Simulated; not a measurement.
## A relaxation, step by step

C2H6F2Si, closed shell, PBE0-D4/def2-TZVP. Settings:

```yaml
hamiltonian: {xc: pbe0, dispersion: d4}
relax: {f_tol: 0.005, max_steps: 200}
```

Start, a step off a saddle point along its unstable mode:

| atom | x (Å) | y (Å) | z (Å) |
| --- | --- | --- | --- |
| Si1 | -0.9450 | 0.5849 | -0.1859 |
| C2 | 1.1995 | -0.0254 | -0.2760 |
| C3 | 0.6643 | -0.9438 | 0.5179 |
| H4 | -1.3201 | -0.2794 | 0.9145 |
| F5 | -2.0196 | 1.5991 | -0.8115 |
| F6 | -1.1361 | -0.4641 | -1.5041 |
| H7 | -0.3227 | 1.6826 | 0.7065 |
| H8 | 1.7905 | 0.7759 | 0.1390 |
| H9 | 1.2752 | -0.2409 | -1.3305 |
| H10 | 0.6401 | -0.8223 | 1.6422 |
| H11 | 0.1739 | -1.8666 | 0.1880 |

```
              step  energy less the last (meV)  largest force component (eV/Å)
                 1                      1575.8                           2.500
                 2                      1149.9                           0.947
                 3                       713.4                           0.955
                 4                       390.1                           1.061
                 5                       156.8                           0.752
                 6                        29.3                           0.116
                 7                         6.5                           0.125
8 (rejected trial)                        87.2                           0.683
                 9                         1.9                           0.022
                10                         1.0                           0.007
                11                         0.4                           0.016
                12                         0.2                           0.017
                13                         0.1                           0.020
                14                         0.1                           0.018
                15                         0.0                           0.010
                16                         0.0                           0.010
                17                         0.0                           0.009
                18                         0.0                           0.007
                19                         0.0                           0.001
```

Step 4, positions (Å) and forces (eV/Å):

| atom | x | y | z | Fx | Fy | Fz |
| --- | --- | --- | --- | --- | --- | --- |
| Si1 | -1.251 | 0.698 | -0.149 | -0.603 | -0.012 | -1.061 |
| C2 | 1.421 | -0.154 | -0.203 | -0.359 | -0.689 | 0.002 |
| C3 | 0.834 | -1.074 | 0.591 | 0.548 | 0.559 | -0.970 |
| H4 | -1.791 | -0.169 | 0.939 | 0.092 | 0.256 | -0.184 |
| F5 | -2.382 | 1.666 | -0.770 | 0.046 | -0.258 | 0.498 |
| F6 | -1.049 | -0.260 | -1.457 | 0.090 | 0.665 | 0.825 |
| H7 | -0.257 | 1.709 | 0.324 | -0.138 | -0.344 | -0.307 |
| H8 | 1.940 | 0.715 | 0.197 | 0.016 | -0.246 | 0.046 |
| H9 | 1.355 | -0.214 | -1.305 | 0.123 | -0.061 | 0.774 |
| H10 | 0.880 | -0.991 | 1.663 | 0.034 | -0.040 | 0.274 |
| H11 | 0.300 | -1.926 | 0.170 | 0.151 | 0.171 | 0.101 |

Step 15, positions (Å) and forces (eV/Å):

| atom | x | y | z | Fx | Fy | Fz |
| --- | --- | --- | --- | --- | --- | --- |
| Si1 | -1.556 | 0.886 | -0.296 | -0.004 | -0.004 | -0.005 |
| C2 | 1.665 | -0.267 | -0.042 | 0.009 | -0.010 | -0.003 |
| C3 | 1.001 | -1.206 | 0.615 | 0.008 | -0.005 | -0.003 |
| H4 | -1.712 | 0.098 | 0.939 | 0.000 | 0.003 | -0.004 |
| F5 | -2.918 | 1.665 | -0.551 | 0.001 | -0.001 | 0.001 |
| F6 | -1.358 | -0.097 | -1.528 | 0.001 | 0.006 | 0.008 |
| H7 | -0.467 | 1.879 | -0.281 | -0.001 | -0.003 | -0.001 |
| H8 | 2.254 | 0.483 | 0.475 | -0.007 | 0.000 | -0.003 |
| H9 | 1.652 | -0.218 | -1.126 | -0.004 | 0.003 | 0.009 |
| H10 | 1.019 | -1.263 | 1.699 | -0.003 | 0.002 | -0.003 |
| H11 | 0.421 | -1.961 | 0.095 | 0.000 | 0.008 | 0.003 |

Step 18, positions (Å) and forces (eV/Å):

```json
{"atom": "Si1", "x": "-1.559", "y": "0.888", "z": "-0.297", "Fx": "-0.001", "Fy": "-0.004", "Fz": "-0.007"}
{"atom": "C2", "x": "1.667", "y": "-0.267", "z": "-0.040", "Fx": "-0.001", "Fy": "0.000", "Fz": "0.001"}
{"atom": "C3", "x": "1.005", "y": "-1.210", "z": "0.615", "Fx": "0.001", "Fy": "0.000", "Fz": "-0.001"}
{"atom": "H4", "x": "-1.715", "y": "0.107", "z": "0.942", "Fx": "0.000", "Fy": "0.000", "Fz": "0.000"}
{"atom": "F5", "x": "-2.921", "y": "1.666", "z": "-0.556", "Fx": "0.002", "Fy": "-0.001", "Fz": "0.001"}
{"atom": "F6", "x": "-1.361", "y": "-0.101", "z": "-1.524", "Fx": "0.000", "Fy": "0.004", "Fz": "0.006"}
{"atom": "H7", "x": "-0.470", "y": "1.880", "z": "-0.288", "Fx": "0.000", "Fy": "0.000", "Fz": "0.000"}
{"atom": "H8", "x": "2.258", "y": "0.479", "z": "0.479", "Fx": "0.000", "Fy": "0.000", "Fz": "0.000"}
{"atom": "H9", "x": "1.648", "y": "-0.210", "z": "-1.123", "Fx": "0.000", "Fy": "0.000", "Fz": "0.000"}
{"atom": "H10", "x": "1.027", "y": "-1.274", "z": "1.698", "Fx": "0.000", "Fy": "0.000", "Fz": "0.000"}
{"atom": "H11", "x": "0.420", "y": "-1.959", "z": "0.093", "Fx": "0.000", "Fy": "0.000", "Fz": "0.000"}
```

Last step (19):

```
11
angstrom
Si -1.5591 0.8884 -0.2973
C 1.6672 -0.2675 -0.0397
C 1.0052 -1.2097 0.6151
H -1.7148 0.1071 0.9419
F -2.9215 1.6658 -0.5556
F -1.3605 -0.1015 -1.5236
H -0.4698 1.8803 -0.2880
H 2.2587 0.4789 0.4796
H 1.6478 -0.2095 -1.1227
H 1.0274 -1.2739 1.6977
H 0.4193 -1.9582 0.0926
```

The run took about 31 s on 8 CPU threads of an Arm Neoverse V1 (shared host).
